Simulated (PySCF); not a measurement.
PySCF was given this input:
```python
from pyscf import gto, scf

mol = gto.M(
    atom='''
S     0.00000000    0.00000000    0.00000000
''',
    basis='6-31g**',
    spin=2,
    verbose=4,
)

mf = scf.UHF(mol)
mf.kernel()
mf.analyze()
```

### Question
Predict the HOMO energy from HF/6-31G** in PySCF.

### Answer
-10.11 eV (the highest occupied level of both spins, which is a beta one)

This value belongs to the state on which the SCF converged, which isn't shown to be the lowest.
